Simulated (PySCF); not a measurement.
Species: C5H10FPSi.
SMILES with atom numbers: `[CH3:1][C@@H:2]1[CH:3]=[C:4]([F:5])[Si@H:6]([PH2:7])[CH2:8]1`

Structure used (GFN2-xTB), in Å, numbered top down from 1:
```xyz
18
C5H10FPSi angstrom
C     -1.6420    0.9435    0.7942
C     -1.3004   -0.4460    0.2469
C     -0.3646   -1.1207    1.2046
C      0.9183   -1.1417    0.8723
F      1.8651   -1.6645    1.6841
Si     1.2531   -0.3729   -0.8201
P      2.1084    1.6944   -0.6333
C     -0.6291   -0.3346   -1.1337
H     -2.0564    0.8712    1.7974
H     -2.3715    1.4367    0.1558
H     -0.7406    1.5527    0.8342
H     -2.2287   -1.0236    0.1734
H     -0.7506   -1.5048    2.1370
H      1.9821   -1.2963   -1.7030
H      3.3689    1.2628   -0.2558
H      2.4735    1.7880   -1.9670
H     -0.9131   -1.1908   -1.7438
H     -0.9812    0.5530   -1.6549
```

Probes without a nucleus sit at each ring's centroid and 1 Å off its mean plane on both sides; NICS is minus the shielding there, NICSzz its component along the normal. Level: GIAO PBE0/pcSseg-1 (PySCF, non-relativistic, gas phase) on the GFN2-xTB geometry, one conformer.

Ring bond lengths (Å), with Mayer bond orders in brackets: C2–C3 1.499 (1.02), C3–C4 1.325 (1.80), C4–Si6 1.889 (0.88), Si6–C8 1.908 (0.91), C8–C2 1.539 (1.00).

Q: What do the NICS probes read (ppm)?

A: 
| ring | type | NICS(0) | NICS(1), two faces | NICS(1)zz, two faces | rms pucker (Å) | centre to ring atoms, mean (Å) |
| --- | --- | --- | --- | --- | --- | --- |
| C2–C3–C4–Si6–C8 | 5-membered ring with Si; formal bonds 1 double, 4 single | -4.5 | -3.2 / -2.9 | -1.4 / -0.4 | 0.11 | 1.37 |

Q: What can be read from them?

A: 
- C2–C3–C4–Si6–C8: mean NICS(1)zz -0.9 ppm, near zero. C2, Si6, C8 have four or more neighbours; no verdict on aromaticity is drawn.

Q: Give the inner angles of the rings and the Hirshfeld charges of the ring atoms.

A: 
- C2–C3–C4–Si6–C8: C2 109.5° (-0.018 e), C3 116.8° (-0.061 e), C4 112.9° (-0.023 e), Si6 88.9° (+0.301 e), C8 106.3° (-0.159 e); sum 534.4° against 540° for a flat convex ring.

Q: What are the shieldings of the ring atoms and their hydrogens in the same run (means over atoms taken as equivalent)?

A: 
| atoms | environment | σ isotropic (ppm) |
| --- | --- | --- |
| C2 | allylic carbon | 149.2 |
| C3 | alkene CH carbon | 44.9 |
| C4 | vinylic C–F carbon | 8.8 |
| Si6 | SiH silicon | 374.2 |
| C8 | sp3 carbon bound to silicon | 165.5 |
| H12 | methine hydrogen | 28.89 |
| H13 | vinylic hydrogen | 25.34 |
| H14 | Si–H hydrogen | 26.42 |
| H17 | methylene hydrogen | 30.11 |
| H18 | methylene hydrogen | 31.02 |

Timing: the PBE0/pcSseg-1 NMR shielding run behind this (18 atoms in its input) needed 41 s on one thread of Arm Neoverse V1, with a peak memory of 0.91 GiB. The host was shared with other jobs.
